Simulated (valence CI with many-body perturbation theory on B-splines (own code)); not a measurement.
# Forbidden lines of Sg34+

Calculated by valence CI with perturbative core correlation (CI+MBPT): four valence electrons over a frozen Dirac-Fock core [Xe] 4f14, a basis of 9 s, 9 p, 10 d, 8 f, 5 g, 3 h, 1 i functions for each j, with the one-electron correlation potential Σ1, the two-electron term Σ2, the three-electron term Σ3, Breit, model QED; selected CI, second order for the rest (own B-spline code, finite nucleus).

No measured spectrum was set against this ion. As an estimate, large intervals hold to a few tenths of a per cent, small ones and those within an open d or f shell to about a per cent. The list stops below the first excitations out of the core. Only levels of the ground parity were solved; by the run's estimate the other parity begins above the list, which can be wrong where configurations are misplaced.

Lines 51 to 100 of 105 in falling wavelength, among levels below 927310 cm⁻¹, chosen from the decays that carry over 1 % of a level's rate. Wavelengths and rates use the calculated energies. Electric multipoles are in the length gauge, E1 and E2 with the static RPA response of the core. S is in atomic units (e²a₀⁴ for E2 and M2, e²a₀⁶ for E3), for M1 in squared Bohr magnetons. Weak lines are less certain than strong ones. Lines between different terms over intervals too small for the method are left out, as are lines whose strength nearly cancels. The highest levels of a list are the least certain.

Levels are named by their leading jj configuration (3d3/2^4 stands for four electrons in 3d with j = 3/2), which in mixed levels can hold well under half, so a name can repeat and another be missing. Letters in brackets count levels of one name in rising energy.

| λ vac (Å) | Upper | Lower | Type | A (s⁻¹) | S (a.u.) |
| --- | --- | --- | --- | --- | --- |
| 441.1 | (5d3/2^2 5d5/2^2) J=6 | (5d3/2^3 5d5/2) J=4 | E2 | 1.46e+02 | 2.83e-02 |
| 440.0 | (5d3/2^2 5d5/2^2) J=2 [b] | (5d3/2^3 5d5/2) J=3 | M1 | 1.25e+03 | 1.97e-02 |
| 438.2 | (5d3/2^2 5d5/2^2) J=3 [b] | (5d3/2^3 5d5/2) J=2 | M1 | 3.59e+03 | 7.84e-02 |
| 433.5 | (5d3/2 5d5/2^3) J=3 [b] | (5d3/2^2 5d5/2^2) J=2 [b] | M1 | 4.73e+04 | 1.00e+00 |
| 432.1 | (5d5/2^4) J=4 | (5d3/2 5d5/2^3) J=5 | M1 | 7.01e+04 | 1.89e+00 |
| 431.7 | (5d3/2 5d5/2^3) J=2 [a] | (5d3/2^2 5d5/2^2) J=3 [b] | M1 | 1.08e+05 | 1.60e+00 |
| 431.4 | (5d3/2 5d5/2^3) J=5 | (5d3/2^2 5d5/2^2) J=5 | M1 | 6.25e+04 | 2.05e+00 |
| 429.9 | (5d3/2 5d5/2^3) J=1 [b] | (5d3/2^2 5d5/2^2) J=2 [c] | M1 | 9.72e+04 | 8.59e-01 |
| 429.5 | (5d3/2 5d5/2^3) J=3 [b] | (5d3/2^2 5d5/2^2) J=4 [b] | M1 | 3.62e+04 | 7.44e-01 |
| 427.2 | (5d3/2^2 5d5/2^2) J=3 [b] | (5d3/2^3 5d5/2) J=4 | M1 | 9.77e+04 | 1.98e+00 |
| 426.7 | (5d3/2 5d5/2^3) J=3 [c] | (5d3/2^2 5d5/2^2) J=2 [c] | M1 | 7.18e+04 | 1.45e+00 |
| 426.5 | (5d3/2^2 5d5/2^2) J=2 [b] | (5d3/2^3 5d5/2) J=2 | M1 | 5.33e+04 | 7.67e-01 |
| 426.2 | (5d3/2 5d5/2^3) J=6 | (5d3/2^2 5d5/2^2) J=5 | M1 | 1.05e+05 | 3.93e+00 |
| 422.1 | (5d3/2 5d5/2^3) J=3 [b] | (5d3/2^2 5d5/2^2) J=3 [b] | M1 | 1.05e+05 | 2.06e+00 |
| 420.9 | (5d3/2 5d5/2^3) J=3 [a] | (5d3/2^2 5d5/2^2) J=2 [a] | M1 | 2.66e+05 | 5.15e+00 |
| 419.9 | (5d3/2^2 5d5/2^2) J=4 [b] | (5d3/2^3 5d5/2) J=4 | M1 | 8.86e+02 | 2.19e-02 |
| 418.9 | (5d3/2 5d5/2^3) J=2 [a] | (5d3/2^2 5d5/2^2) J=1 | M1 | 3.95e+04 | 5.39e-01 |
| 414.8 | (5d3/2^3 5d5/2) J=2 | (5d3/2^4) J=0 | E2 | 7.03e+02 | 3.86e-02 |
| 411.1 | (5d3/2 5d5/2^3) J=2 [b] | (5d3/2^2 5d5/2^2) J=2 [c] | M1 | 1.12e+05 | 1.44e+00 |
| 407.5 | (5d3/2 5d5/2^3) J=5 | (5d3/2^2 5d5/2^2) J=4 [a] | M1 | 3.91e+04 | 1.08e+00 |
| 402.5 | (5d3/2 5d5/2^3) J=1 [a] | (5d3/2^2 5d5/2^2) J=0 [a] | M1 | 2.05e+05 | 1.49e+00 |
| 402.0 | (5d5/2^4) J=4 | (5d3/2 5d5/2^3) J=3 [a] | M1 | 1.80e+05 | 3.90e+00 |
| 401.4 | (5d3/2 5d5/2^3) J=1 [a] | (5d3/2^2 5d5/2^2) J=2 [a] | M1 | 2.31e+05 | 1.66e+00 |
| 399.0 | (5d5/2^4) J=4 | (5d3/2 5d5/2^3) J=4 [a] | M1 | 2.85e+05 | 6.04e+00 |
| 389.8 | (5d3/2^2 5d5/2^2) J=2 [c] | (5d3/2^3 5d5/2) J=3 | M1 | 1.67e+05 | 1.83e+00 |
| 385.4 | (5d3/2 5d5/2^3) J=2 [a] | (5d3/2^2 5d5/2^2) J=3 [a] | M1 | 9.29e+04 | 9.85e-01 |
| 384.9 | (5d3/2 5d5/2^3) J=0 | (5d3/2^2 5d5/2^2) J=1 | M1 | 2.13e+05 | 4.49e-01 |
| 381.9 | (5d3/2 5d5/2^3) J=1 [b] | (5d3/2^2 5d5/2^2) J=2 [b] | M1 | 6.97e+03 | 4.32e-02 |
| 379.2 | (5d3/2^2 5d5/2^2) J=2 [c] | (5d3/2^3 5d5/2) J=2 | M1 | 5.78e+04 | 5.85e-01 |
| 377.7 | (5d3/2 5d5/2^3) J=3 [b] | (5d3/2^2 5d5/2^2) J=3 [a] | M1 | 2.82e+04 | 3.94e-01 |
| 376.3 | (5d3/2 5d5/2^3) J=3 [c] | (5d3/2^2 5d5/2^2) J=4 [b] | M1 | 1.16e+04 | 1.61e-01 |
| 374.4 | (5d3/2 5d5/2^3) J=3 [b] | (5d3/2^2 5d5/2^2) J=4 [a] | M1 | 3.14e+04 | 4.27e-01 |
| 373.8 | (5d3/2^2 5d5/2^2) J=4 [c] | (5d3/2^3 5d5/2) J=3 | M1 | 6.02e+04 | 1.05e+00 |
| 368.8 | (5d3/2^2 5d5/2^2) J=2 [b] | (5d3/2^3 5d5/2) J=1 | M1 | 6.96e+03 | 6.47e-02 |
| 367.0 | (5d3/2 5d5/2^3) J=2 [b] | (5d3/2^2 5d5/2^2) J=2 [b] | M1 | 6.71e+03 | 6.14e-02 |
| 366.7 | (5d3/2 5d5/2^3) J=4 [b] | (5d3/2^2 5d5/2^2) J=3 [b] | M1 | 6.93e+04 | 1.14e+00 |
| 363.4 | (5d3/2 5d5/2^3) J=1 [b] | (5d3/2^2 5d5/2^2) J=1 | M1 | 5.11e+04 | 2.73e-01 |
| 361.5 | (5d3/2 5d5/2^3) J=3 [b] | (5d3/2^2 5d5/2^2) J=2 [a] | M1 | 6.29e+03 | 7.72e-02 |
| 358.7 | (5d3/2 5d5/2^3) J=2 [b] | (5d3/2^2 5d5/2^2) J=3 [b] | M1 | 1.98e+04 | 1.69e-01 |
| 349.9 | (5d3/2 5d5/2^3) J=2 [b] | (5d3/2^2 5d5/2^2) J=1 | M1 | 4.52e+04 | 3.59e-01 |
| 345.7 | (5d3/2 5d5/2^3) J=4 [b] | (5d3/2^2 5d5/2^2) J=5 | M1 | 8.23e+04 | 1.13e+00 |
| 337.2 | (5d3/2^2 5d5/2^2) J=2 [d] | (5d3/2^3 5d5/2) J=3 | M1 | 3.19e+03 | 2.27e-02 |
| 337.2 | (5d3/2^2 5d5/2^2) J=2 [d] | (5d3/2^3 5d5/2) J=3 | E2 | 1.41e+03 | 2.75e-02 |
| 336.0 | (5d3/2 5d5/2^3) J=3 [c] | (5d3/2^2 5d5/2^2) J=3 [a] | M1 | 1.57e+04 | 1.54e-01 |
| 332.7 | (5d3/2 5d5/2^3) J=4 [b] | (5d3/2^2 5d5/2^2) J=3 [a] | M1 | 4.66e+03 | 5.73e-02 |
| 330.1 | (5d3/2 5d5/2^3) J=4 [b] | (5d3/2^2 5d5/2^2) J=4 [a] | M1 | 2.08e+04 | 2.49e-01 |
| 329.2 | (5d3/2^2 5d5/2^2) J=2 [d] | (5d3/2^3 5d5/2) J=2 | M1 | 6.55e+03 | 4.33e-02 |
| 329.2 | (5d3/2^2 5d5/2^2) J=2 [d] | (5d3/2^3 5d5/2) J=2 | E2 | 4.36e+02 | 7.53e-03 |
| 326.2 | (5d3/2 5d5/2^3) J=2 [b] | (5d3/2^2 5d5/2^2) J=3 [a] | M1 | 3.41e+04 | 2.19e-01 |
| 325.6 | (5d3/2 5d5/2^3) J=1 [b] | (5d3/2^2 5d5/2^2) J=0 [a] | M1 | 1.90e+04 | 7.28e-02 |

The run behind this needed 2.5 min of wall time on one thread of Intel Xeon at 2.6 GHz (Ice Lake). The host was shared with other jobs.
